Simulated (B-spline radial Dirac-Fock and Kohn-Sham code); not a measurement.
## Bh⁷⁺: input and output of one calculation

ΔSCF core binding energies without Breit or QED terms, calculated with a radial finite-basis atomic code.

Input (task.json):

```json
{"items": [{"Z": 107, "q": 7, "cfg": [[1, 0, 2], [2, 0, 2], [2, 1, 6], [3, 0, 2], [3, 1, 6], [3, 2, 10], [4, 0, 2], [4, 1, 6], [4, 2, 10], [4, 3, 14], [5, 0, 2], [5, 1, 6], [5, 2, 10], [5, 3, 14], [6, 0, 2], [6, 1, 6]], "A": 270, "rrms": 5.9733, "do": "settings", "holes": ["K", "L3", "M5"],
  "settings": [{"rel": "dirac", "method": "hf", "nuc": "fermi", "radius_factor": 1.0, "rmax": 45.0, "h": 0.3, "order": 8, "points": 10, "c_factor": 1.0, "maxit": 60, "damp": 0.2, "ndamp": 3, "tol": 1e-08}]}]}
```

Command: `python xray2_run.py task.json out`

Ground-state iterations:

```
iter   energy (Ha)        error
   1   -41726.47079043  7.17e+00
   2   -41750.36950495  1.02e+00
   3   -41758.61653732  3.63e-01
   4   -41759.90246410  1.66e-01
   5   -41760.01179682  1.37e-01
   6   -41760.26663551  2.28e-03
   7   -41760.26667595  2.43e-04
   8   -41760.26667672  1.01e-04
   9   -41760.26667680  5.43e-06
  10   -41760.26667680  1.39e-07
```

The ground state converged in 10 iterations, with total energy -41760.26668 Ha, virial ratio 1.73566 and highest orbital energy -128.48 eV. ΔSCF binding energies: K (1s) 170207.6 eV, L3 (2p3/2) 24645.9 eV, M5 (3d5/2) 5545.1 eV.
